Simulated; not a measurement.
Reaction (formal exchange of groups at the Si–O bond): `[SiH3][O][Zn][Cl]` + `C/C=N/C` → `C/C=N\[SiH3]` + `C[O][Zn][Cl]`

Computed with an electronic-structure code on PBE0-D4/def2-TZVP structures; ΔE is electronic, products minus reactants. CBS: MP2 limit from def2 TZ/QZ plus the TZ coupled-cluster correction, frozen cores. Double bonds are as drawn, so ΔE can hold a change between cis and trans. Functionals use def2-TZVPP. Scalar relativity is left out up to krypton. Each species was taken in one conformer, which may not be the lowest.

| species | B97M-V energy (Eh) |
| --- | --- |
| `[SiH3][O][Zn][Cl]` | -2605.71353 |
| `C/C=N/C` | -173.32219 |
| `C/C=N\[SiH3]` | -424.63860 |
| `C[O][Zn][Cl]` | -2354.34955 |

Problem. Work out ΔE.

Solution. ΔE = (-424.63860) + (-2354.34955) − (-2605.71353) − (-173.32219) = 0.04757 Eh = +124.9 kJ/mol. CCSD(T)/CBS gives +131.1 kJ/mol.

Largest T1 diagnostic among the species: 0.015.

From BLYP to BHLYP (50 % exact exchange), in def2-TZVPP and without D4, ΔE moves by +14.7 kJ/mol. At CCSD(T), def2-SVP lies +4.2 kJ/mol from the extrapolated value and def2-TZVPP +0.8 kJ/mol. Leaving LDA and LC-ωPBE aside and taking each functional with its dispersion term where it has one, the values, not all of them listed here, spread over 20.4 kJ/mol, from revPBE-D4 to PBE-QIDH. LDA lies +3.1 kJ/mol from PBE without D4.

Wall-clock times of runs on species here (7 to 11 atoms): revPBE-D4/def2-TZVPP single point (4 runs), 1.2 to 2.7 s each on 2 to 4 threads; CCSD(T)/def2-TZVPP single point (2 runs), 2 to 3.3 min each on 2 threads. They ran on various AMD EPYC, Arm Neoverse and Intel Xeon processors. The hosts were shared, so the times are rough. The program was a development build.
